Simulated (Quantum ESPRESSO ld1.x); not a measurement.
Values are calculated unless marked as measured or tabulated.
All-electron atom: the einsteinium ion Es29+ in [Xe] 4f14 5d2 (the NIST ground configuration).

Code: ld1.x of Quantum ESPRESSO 7.5. Model: Dirac Kohn-Sham, PBE, spin-unpolarised, spherical densities, point nucleus; open shells fill j = l - 1/2 first.

Energy parts (eV):
| part | energy |
|---|---|
| total | -915937 |
| kinetic | 1181601 |
| electron-nucleus | -2361153 |
| Hartree | 277686 |
| exchange-correlation | -14072 |

Orbitals (lengths in bohr, moments of r in powers of bohr; r(max) is where P^2 peaks):
orbital  occ.  eigenvalue (eV)      <r^2>    r(max)      <r>
1s1/2       2          -139797  0.0002104  0.007033  0.01216
2s1/2       2         -27527.8   0.003062   0.04315  0.05020
2p1/2       2         -26617.5   0.002075   0.03012  0.04023
2p3/2       4         -21059.1   0.003233   0.04002  0.05148
3s1/2       2         -7706.39    0.01987    0.1224   0.1312
3p1/2       2         -7296.55    0.01772    0.1128   0.1227
3p3/2       4         -5988.22    0.02373    0.1322   0.1428
3d3/2       4         -5366.31    0.01762    0.1010   0.1225
3d5/2       6         -5113.18    0.01920    0.1061   0.1283
4s1/2       2         -2618.35    0.08998    0.2708   0.2821
4p1/2       2         -2430.22    0.08885    0.2661   0.2792
4p3/2       4         -2071.81     0.1139    0.3025   0.3167
4d3/2       4         -1780.95     0.1104    0.2888   0.3097
4d5/2       6         -1716.45     0.1178    0.2988   0.3203
4f5/2       6         -1334.52     0.1049    0.2486   0.3011
4f7/2       8         -1316.37     0.1082    0.2529   0.3061
5s1/2       2         -1156.12     0.3374    0.5401   0.5500
5p1/2       2         -1075.39     0.3522    0.5488   0.5610
5p3/2       4         -966.701     0.4296    0.6111   0.6202
5d3/2       2         -843.970     0.4682    0.6311   0.6453
5d5/2       0         -824.815     0.4909    0.6478   0.6609

The highest occupied level is 5d3/2 at -843.97 eV. The density falls to 0.001 e/bohr^3 at r = 1.45 bohr.

Timing: the calculation behind this needed 0.84 s of wall time on one thread of Intel Xeon at 2.6 GHz. The host was shared, so the time is rough.
